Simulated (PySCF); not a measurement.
C4H7FO, SMILES C(/F)=C/OCC. Atoms are numbered in the order given.

```xyz
13

C      0.2702    -2.5453     0.0000
C      0.4091    -1.0378     0.0000
O     -0.9072    -0.4809     0.0000
C     -1.0632     0.8548     0.0000
C     -0.1690     1.8526     0.0000
F      1.1721     1.6916     0.0000
H      1.2642    -3.0187     0.0000
H     -0.2785    -2.8852    -0.8917
H     -0.2785    -2.8852     0.8917
H      0.9594    -0.6853    -0.8889
H      0.9594    -0.6853     0.8889
H     -2.1192     1.1386     0.0000
H     -0.4802     2.8987     0.0000
```
Charge 0, spin multiplicity 1.

The structure is a stationary point at B3LYP-D3(BJ)/def2-SVP. The structure was generated by enumeration; whether it is a known compound was not checked. One conformer was computed; it need not be the lowest.

Two levels are set side by side: PBE/pcSseg-1 (PySCF) and KT2/pcSseg-1 (PySCF). GIAO shifts against CFCl3 (¹⁹F), H2O (¹⁷O), TMS (¹H), TMS (¹³C) at the same level; non-relativistic, no solvent, atoms listed together averaged. Differences are taken from unrounded values.

```tsv
quantity	KT2
δ(¹³C) of C1 (ppm)	19.7
δ(¹³C) of C2 (ppm)	71.9
δ(¹⁷O) of O3 (ppm)	131.7
δ(¹³C) of C4 (ppm)	130.0
δ(¹³C) of C5 (ppm)	134.7
δ(¹⁹F) of F6 (ppm)	-210.3
δ(¹H) of H10, H11 (ppm)	4.54
δ(¹H) of H12 (ppm)	5.54
δ(¹H) of H13 (ppm)	6.47
```

Question: What does PBE give, and how far is it from KT2? (The exact figures need the calculation; the answer reports its results.)

Answer: 
```json
[
 {"quantity": "δ(¹³C) of C1 (ppm)", "PBE": "19.8", "PBE minus KT2": "0.1"},
 {"quantity": "δ(¹³C) of C2 (ppm)", "PBE": "73.3", "PBE minus KT2": "1.4"},
 {"quantity": "δ(¹⁷O) of O3 (ppm)", "PBE": "141.4", "PBE minus KT2": "9.7"},
 {"quantity": "δ(¹³C) of C4 (ppm)", "PBE": "135.7", "PBE minus KT2": "5.7"},
 {"quantity": "δ(¹³C) of C5 (ppm)", "PBE": "140.6", "PBE minus KT2": "5.9"},
 {"quantity": "δ(¹⁹F) of F6 (ppm)", "PBE": "-200.0", "PBE minus KT2": "10.4"},
 {"quantity": "δ(¹H) of H10, H11 (ppm)", "PBE": "4.58", "PBE minus KT2": "0.04"},
 {"quantity": "δ(¹H) of H12 (ppm)", "PBE": "5.59", "PBE minus KT2": "0.05"},
 {"quantity": "δ(¹H) of H13 (ppm)", "PBE": "6.47", "PBE minus KT2": "0.00"}
]
```

Rough cost on one machine, each run with all the roots and properties that it gave: KT2 against PBE within a factor of 2.
